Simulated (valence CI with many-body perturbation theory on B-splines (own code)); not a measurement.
# Forbidden lines of Lv XXXV

Computed by valence CI with perturbative core correlation (CI+MBPT): four valence electrons over a frozen Dirac-Fock core [Xe] 4f14 5d10, radial functions for each j: 8 s, 8 p, 9 d, 9 f, 6 g, 3 h, 2 i, with the one-electron correlation potential Σ1, the two-electron term Σ2, the three-electron term Σ3, Breit, model QED; selected CI, second order for the rest (own B-spline code, finite nucleus).

The last digits are not significant, and no measured levels were compared; by estimate large intervals hold to a few tenths of a per cent, small ones and those within an open d or f shell to about a per cent. Core correlation moves these levels by up to 15000 cm⁻¹, and in measured spectra 5 to 20 % of such shifts remained as error; rates that hang on mixing are uncertain with them. The start configuration was taken from a lighter ion of the sequence.

Lines 51 to 100 of 120 in falling wavelength, among levels below 246900 cm⁻¹, chosen from the decays that carry over 1 % of a level's rate. Wavelengths and rates use the calculated energies. S is in atomic units (e²a₀⁴ for E2 and M2, e²a₀⁶ for E3), for M1 in squared Bohr magnetons. Weak lines are less certain than strong ones. Lines between different terms over intervals too small for the method are left out, as are lines whose strength nearly cancels.

Levels are named by their leading jj configuration (3d3/2^4 stands for four electrons in 3d with j = 3/2), which in mixed levels can hold well under half, so a name can repeat and another be missing. Letters in brackets count levels of one name in rising energy.

```csv
λ vac (nm),Upper,Lower,Type,A (s⁻¹),S (a.u.)
131.1,(5f5/2^2 5f7/2^2) J=3 [a],(5f5/2^3 5f7/2) J=2 [b],M1,1.18e+03,6.92e-01
130.0,(5f5/2^2 5f7/2^2) J=8 [a],(5f5/2^3 5f7/2) J=8,M1,8.72e+03,1.21e+01
129.8,(5f5/2^3 5f7/2) J=3 [a],(5f5/2^4) J=2,M1,5.51e+02,3.13e-01
128.7,(5f5/2^2 5f7/2^2) J=4 [b],(5f5/2^3 5f7/2) J=5 [b],M1,1.02e+03,7.29e-01
128.4,(5f5/2^3 5f7/2) J=2 [a],(5f5/2^4) J=2,M1,6.42e+03,2.52e+00
128.0,(5f5/2^2 5f7/2^2) J=4 [a],(5f5/2^3 5f7/2) J=3 [b],M1,3.38e+02,2.37e-01
127.9,(5f5/2^2 5f7/2^2) J=7 [a],(5f5/2^3 5f7/2) J=6 [a],M1,9.17e+03,1.07e+01
126.6,(5f5/2^3 5f7/2) J=6 [b],(5f5/2^3 5f7/2) J=5 [a],M1,4.55e+02,4.45e-01
125.2,(5f5/2^2 5f7/2^2) J=8 [a],(5f5/2^3 5f7/2) J=7,M1,4.23e+03,5.24e+00
124.3,(5f5/2^3 5f7/2) J=3 [b],(5f5/2^4) J=2,M1,1.43e+04,7.15e+00
123.8,(5f5/2^2 5f7/2^2) J=1,(5f5/2^3 5f7/2) J=2 [b],M1,7.41e+03,1.56e+00
122.8,(5f5/2^2 5f7/2^2) J=2 [a],(5f5/2^3 5f7/2) J=3 [b],M1,5.21e+03,1.79e+00
122.7,(5f5/2^2 5f7/2^2) J=4 [a],(5f5/2^3 5f7/2) J=3 [a],M1,6.53e+03,4.02e+00
121.8,(5f5/2^2 5f7/2^2) J=5 [b],(5f5/2^3 5f7/2) J=5 [b],M1,5.30e+03,3.91e+00
121.6,(5f5/2^2 5f7/2^2) J=2 [b],(5f5/2^3 5f7/2) J=2 [b],M1,1.11e+04,3.71e+00
120.2,(5f5/2^2 5f7/2^2) J=3 [a],(5f5/2^3 5f7/2) J=3 [b],M1,6.14e+02,2.76e-01
119.8,(5f5/2^2 5f7/2^2) J=6 [b],(5f5/2^3 5f7/2) J=5 [b],M1,3.88e+03,3.22e+00
117.9,(5f5/2^2 5f7/2^2) J=2 [a],(5f5/2^3 5f7/2) J=3 [a],M1,3.79e+03,1.15e+00
116.7,(5f5/2^2 5f7/2^2) J=4 [c],(5f5/2^3 5f7/2) J=5 [b],M1,3.46e+02,1.84e-01
116.6,(5f5/2^2 5f7/2^2) J=3 [a],(5f5/2^3 5f7/2) J=2 [a],M1,1.22e+04,5.02e+00
115.4,(5f5/2^2 5f7/2^2) J=3 [a],(5f5/2^3 5f7/2) J=3 [a],M1,6.48e+03,2.58e+00
115.4,(5f5/2^2 5f7/2^2) J=5 [a],(5f5/2^3 5f7/2) J=6 [a],M1,6.66e+02,4.18e-01
114.7,(5f5/2^3 5f7/2) J=4 [a],(5f5/2^4) J=4,M1,1.17e+04,5.91e+00
114.5,(5f5/2^3 5f7/2) J=5 [c],(5f5/2^3 5f7/2) J=5 [a],M1,1.91e+02,1.17e-01
114.5,(5f5/2^3 5f7/2) J=2 [b],(5f5/2^4) J=2,M1,2.40e+03,6.68e-01
113.8,(5f5/2^2 5f7/2^2) J=6 [a],(5f5/2^3 5f7/2) J=5 [a],M1,2.55e+04,1.81e+01
112.2,(5f5/2^2 5f7/2^2) J=2 [b],(5f5/2^3 5f7/2) J=3 [b],M1,1.82e+03,4.75e-01
109.7,(5f5/2^2 5f7/2^2) J=2 [c],(5f5/2^3 5f7/2) J=2 [b],M1,1.72e+03,4.20e-01
109.1,(5f5/2^2 5f7/2^2) J=2 [b],(5f5/2^3 5f7/2) J=2 [a],M1,5.67e+03,1.36e+00
108.5,(5f5/2^2 5f7/2^2) J=9,(5f5/2^3 5f7/2) J=8,M1,1.00e+04,9.01e+00
108.4,(5f5/2^2 5f7/2^2) J=2 [a],(5f5/2^3 5f7/2) J=1 [a],M1,1.46e+04,3.45e+00
107.5,(5f5/2^2 5f7/2^2) J=4 [a],(5f5/2^3 5f7/2) J=4 [a],M1,1.65e+04,6.83e+00
106.8,(5f5/2^2 5f7/2^2) J=4 [b],(5f5/2^3 5f7/2) J=3 [b],M1,6.17e+03,2.51e+00
105.2,(5f5/2^2 5f7/2^2) J=5 [a],(5f5/2^3 5f7/2) J=4 [a],M1,1.34e+04,6.39e+00
104.3,(5f5/2^2 5f7/2^2) J=3 [b],(5f5/2^3 5f7/2) J=2 [b],M1,1.89e+03,5.56e-01
103.0,(5f5/2^2 5f7/2^2) J=4 [b],(5f5/2^3 5f7/2) J=3 [a],M1,3.45e+03,1.26e+00
103.0,(5f5/2^2 5f7/2^2) J=8 [b],(5f5/2^3 5f7/2) J=7,M1,4.98e+03,3.42e+00
102.0,(5f5/2^2 5f7/2^2) J=2 [c],(5f5/2^3 5f7/2) J=3 [b],M1,3.91e+03,7.69e-01
101.9,(5f5/2^2 5f7/2^2) J=3 [a],(5f5/2^3 5f7/2) J=4 [a],M1,8.22e+02,2.25e-01
101.4,(5f5/2^2 5f7/2^2) J=1,(5f5/2^3 5f7/2) J=1 [a],M1,7.99e+03,9.27e-01
101.3,(5f5/2^3 5f7/2) J=3 [a],(5f5/2^4) J=4,M1,4.22e+03,1.14e+00
99.41,(5f5/2^2 5f7/2^2) J=2 [c],(5f5/2^3 5f7/2) J=2 [a],M1,6.49e+03,1.18e+00
98.56,(5f5/2^2 5f7/2^2) J=2 [c],(5f5/2^3 5f7/2) J=3 [a],M1,6.80e+03,1.21e+00
98.41,(5f5/2^2 5f7/2^2) J=4 [c],(5f5/2^3 5f7/2) J=3 [b],M1,1.50e+04,4.76e+00
98.31,(5f5/2^2 5f7/2^2) J=6 [b],(5f5/2^3 5f7/2) J=7,M1,2.42e+02,1.11e-01
97.94,(5f5/2^3 5f7/2) J=3 [b],(5f5/2^4) J=4,M1,7.71e+02,1.88e-01
97.26,(5f5/2^2 5f7/2^2) J=3 [b],(5f5/2^3 5f7/2) J=3 [b],M1,1.70e+03,4.06e-01
95.61,(5f5/2^2 5f7/2^2) J=5 [b],(5f5/2^3 5f7/2) J=6 [a],M1,3.98e+03,1.42e+00
95.22,(5f5/2^2 5f7/2^2) J=4 [c],(5f5/2^3 5f7/2) J=3 [a],M1,1.22e+03,3.53e-01
94.92,(5f5/2^2 5f7/2^2) J=3 [b],(5f5/2^3 5f7/2) J=2 [a],M1,2.01e+03,4.46e-01
```

The run behind this took 5.3 min (wall time) on one thread of Intel Xeon 6975P-C (Granite Rapids). The host was shared, so the time is rough.
